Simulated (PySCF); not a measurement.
## 29Si chemical shifts

- shielding tensors at PBE0/pcSseg-1 (GIAO)
- GFN2-xTB geometry
- code: PySCF 2.14
- non-relativistic, a single conformation, one averaged value for each set of equivalent atoms, in vacuum

Shieldings were converted by a linear fit to measured shifts: 29Si (scatter 8.9 ppm rms, 25.8 ppm with the 6 outliers that the fit left out vs TMS, solution or neat liquid). A few per cent of atoms miss by over 2 rms, more outside the fitted compound classes.

Task: Give the 29Si shifts of `CC[Si@@H]1C[SiH2][C@@H]1C#N`, `C=C[SiH2]N([SiH3])C1=CC1`, `CN[Si@H](N)n1cncc1F`, `C/C=C\[Si@@H]1C=C[SiH2]N1`, `O[SiH2][Si](F)([SiH3])[SiH3]`.

Result: 
```json
{"compound": "[CH3:1][CH2:2][Si@@H:3]1[CH2:4][SiH2:5][C@@H:6]1[C:7]#[N:8]", "environment": "Si3: silicon bonded to 3 C, H, in a 4-membered ring", "δ (ppm)": "-9.6"}
{"compound": "[CH3:1][CH2:2][Si@@H:3]1[CH2:4][SiH2:5][C@@H:6]1[C:7]#[N:8]", "environment": "Si5: silicon bonded to 2 C, 2 H, in a 4-membered ring", "δ (ppm)": "-30.6"}
{"compound": "[CH2:1]=[CH:2][SiH2:3][N:4]([SiH3:5])[C:6]1=[CH:7][CH2:8]1", "environment": "Si3: silicon bonded to C, N, 2 H", "δ (ppm)": "-30.9"}
{"compound": "[CH2:1]=[CH:2][SiH2:3][N:4]([SiH3:5])[C:6]1=[CH:7][CH2:8]1", "environment": "Si5: silicon bonded to N, 3 H", "δ (ppm)": "-49.2"}
{"compound": "CN[Si@H](N)n1cncc1F", "environment": "silicon bonded to 3 N, H", "δ (ppm)": "-42.9"}
{"compound": "[CH3:1]/[CH:2]=[CH:3]\\[Si@@H:4]1[CH:5]=[CH:6][SiH2:7][NH:8]1", "environment": "Si4: silicon bonded to 2 C, N, H, in a 5-membered ring", "δ (ppm)": "-24.9"}
{"compound": "[CH3:1]/[CH:2]=[CH:3]\\[Si@@H:4]1[CH:5]=[CH:6][SiH2:7][NH:8]1", "environment": "Si7: silicon bonded to C, N, 2 H, in a 5-membered ring", "δ (ppm)": "-32.5"}
{"compound": "[OH:1][SiH2:2][Si:3]([F:4])([SiH3:5])[SiH3:6]", "environment": "Si3: silicon bonded to F, 3 Si", "δ (ppm)": "27.1"}
{"compound": "[OH:1][SiH2:2][Si:3]([F:4])([SiH3:5])[SiH3:6]", "environment": "Si2: silicon bonded to O, Si, 2 H", "δ (ppm)": "-27.9"}
{"compound": "[OH:1][SiH2:2][Si:3]([F:4])([SiH3:5])[SiH3:6]", "environment": "Si5/6: silicon bonded to Si, 3 H (×2)", "δ (ppm)": "-97.6"}
```

Run times: 5 timed runs behind this (PBE0/pcSseg-1 NMR shielding; inputs of 15 to 19 atoms) took 39 s to 2 min of wall time each (median 44 s), on one thread of various Arm Neoverse and Intel Xeon processors. The hosts were shared, so the times are rough.
